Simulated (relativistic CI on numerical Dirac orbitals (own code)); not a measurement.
**Radial parameters of Lv LII**

These numbers are calculated, not measured: Dirac-Coulomb-Breit CI, orbitals from a KLI potential per configuration, a model potential for QED, unscaled Slater integrals (own radial code, finite nucleus).

Slater integrals F^k, G^k are unscaled and averaged over j, outside the closed core [Kr] 4d10; ζ comes from projecting the Hamiltonian with its Breit term on Σ l·s of the shell.

- 4f14 5s2 5p3: F^2(5p,5p) = 233570, ζ(5p) = 1.8516e+06 cm⁻¹; <r>(5p) = 0.4367, <r^2>(5p) = 0.2148 (bohr units).
- 4f14 5s2 5p2 5d: F^2(5p,5p) = 233590, ζ(5p) = 1.8535e+06, F^2(5p,5d) = 222840, G^1(5p,5d) = 269980, G^3(5p,5d) = 173370, ζ(5d) = 178630 cm⁻¹; <r>(5p) = 0.4367, <r^2>(5p) = 0.2148, <r>(5d) = 0.469, <r^2>(5d) = 0.2482 (bohr units).
- 4f14 5s 5p4: F^2(5p,5p) = 233620, G^1(5s,5p) = 285250, ζ(5p) = 1.847e+06 cm⁻¹; <r>(5s) = 0.3951, <r^2>(5s) = 0.1746, <r>(5p) = 0.4366, <r^2>(5p) = 0.2147 (bohr units).

Averages of the first 10 configurations, taken without configuration mixing, which lowers the lowest level and can move excited configurations by several eV; other configurations of the list can lie among them:

```json
{"Configuration": "4f14 5s2 5p3", "Parity": "odd", "States": "20", "Average energy above the lowest level (eV)": "344.6"}
{"Configuration": "4f14 5s2 5p2 5d", "Parity": "even", "States": "150", "Average energy above the lowest level (eV)": "679.5"}
{"Configuration": "4f14 5s 5p4", "Parity": "even", "States": "30", "Average energy above the lowest level (eV)": "700.4"}
{"Configuration": "4f14 5s2 5p 5d2", "Parity": "odd", "States": "270", "Average energy above the lowest level (eV)": "1017.5"}
{"Configuration": "4f14 5p5", "Parity": "odd", "States": "6", "Average energy above the lowest level (eV)": "1066.4"}
{"Configuration": "4f14 5s2 5p2 5f", "Parity": "odd", "States": "210", "Average energy above the lowest level (eV)": "938.3"}
{"Configuration": "4f14 5s 5p3 5d", "Parity": "odd", "States": "400", "Average energy above the lowest level (eV)": "1031.1"}
{"Configuration": "4f14 5s2 5p2 5g", "Parity": "even", "States": "270", "Average energy above the lowest level (eV)": "1166.1"}
{"Configuration": "4f14 5s2 5p 5f2", "Parity": "odd", "States": "546", "Average energy above the lowest level (eV)": "1532.7"}
{"Configuration": "4f14 5s 5p3 5f", "Parity": "even", "States": "560", "Average energy above the lowest level (eV)": "1290.5"}
```

Time and hardware: the calculation behind this took 3.2 s of wall time on one thread (processor not recorded).
